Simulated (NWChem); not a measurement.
|  | SMILES | formula | geometry optimised at |
|---|---|---|---|
| A | [O]([SiH3])[Zn][F] | ZnSiH3OF | PBE0/def2-SVP |
| B | [Cl][La]([Cl])[Br] | LaBrCl2 | PBE0/def2-SVP |
| C | [CH3][BiH2] | CH5Bi | PBE-D3(BJ)/def2-SVP |
| D | [Te](O)CC | C2H6OTe | PBE0/def2-SVP |

Rank by lowest singlet excitation energy, lowest first, as NWChem gives it at B3LYP/def2-SVP, TDA; def2 core potentials past Kr. Flexible species stand in one conformer each, which need not be the lowest.

D (3.09 eV), B (3.93 eV), A (5.22 eV), C (6.07 eV)
